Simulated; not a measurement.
Kinetic energies: the exact non-interacting value of the Kohn-Sham orbitals and orbital-free approximations, in hartree. Species: Be+ [He] 2s1; Yb [Xe] 4f14 6s2; Mc [Rn] 5f14 6d10 7s2 7p3; H 1s1. Method: non-relativistic Kohn-Sham, exchange-only PBE, spin-polarised, spherical densities, point nucleus; computed with a radial shooting solver on a logarithmic mesh with Libxc functionals. Every spin shell is full or empty, so the densities are truly spherical. Functionals are evaluated on that one density, not self-consistently.

functional          Be+       Yb       Mc         H
exact           14.2456  13391.2  43581.9  0.494320
Thomas-Fermi     12.809    12736    41794   0.44848
von Weizsacker   13.654   4965.9    13650   0.49432
TF + vW/9        14.326    13288    43311   0.50340
TF + vW/5        15.540    13729    44524   0.54734
APBEK            14.292    13388    43602   0.50079
revAPBEK         14.412    13408    43651   0.50520
Thakkar          14.332    13283    43201   0.50256
LKT              22.321    15627    49636   0.79734
DePristo-Kress   14.218    13357    43492   0.50261
Ernzerhof        14.721    13318    43386   0.52098

Time and hardware: 4 timed runs behind this needed 0.06 to 0.32 s of wall time each, on one thread (processor not recorded).
